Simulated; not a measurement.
Species: fluoro(trimethyl)germane, C3H9FGe, charge 0, multiplicity 1. 
Coordinates optimised at B3LYP-D3(BJ)/def2-TZVP:
```xyz
14

C      1.6029    -0.9233    -0.6459
Ge    -0.0031    -0.0035    -0.0178
C     -1.6031    -1.1255    -0.0492
C     -0.2671     1.7487    -0.8424
F      0.2947     0.3310     1.6956
H      1.5091    -1.1718    -1.7041
H      1.7514    -1.8439    -0.0822
H      2.4759    -0.2851    -0.5124
H     -2.4408    -0.5952     0.4027
H     -1.4266    -2.0444     0.5093
H     -1.8653    -1.3846    -1.0761
H     -1.1165     2.2540    -0.3836
H     -0.4591     1.6407    -1.9110
H      0.6223     2.3636    -0.7072
```
Charge 0, spin multiplicity 1.

Computed values are from the program. Cores are frozen in the correlated levels unless marked. UHF or UKS for open shells. Spin-orbit coupling is left out. Frozen are the shells of the preceding noble gas and the d and f shells that filled before the atom's block. No relativistic terms. CBS(X,Y): correlation extrapolated as X^-3; Hartree-Fock from the larger set.

Question: What is the dipole moment at CCSD(T)/aug-cc-pVDZ?

Answer: 2.67 D.

Question: What is the T1 diagnostic at CCSD/cc-pVQZ?

Answer: 0.010.

Question: What is the atomisation energy De at CCSD(T)/CBS(cc-pVTZ,cc-pVQZ)?

Answer: 5225.2 kJ/mol.

Question: What is the total energy at CCSD(T)/CBS(cc-pVTZ,cc-pVQZ)?

Answer: -2294.9588 Eh.
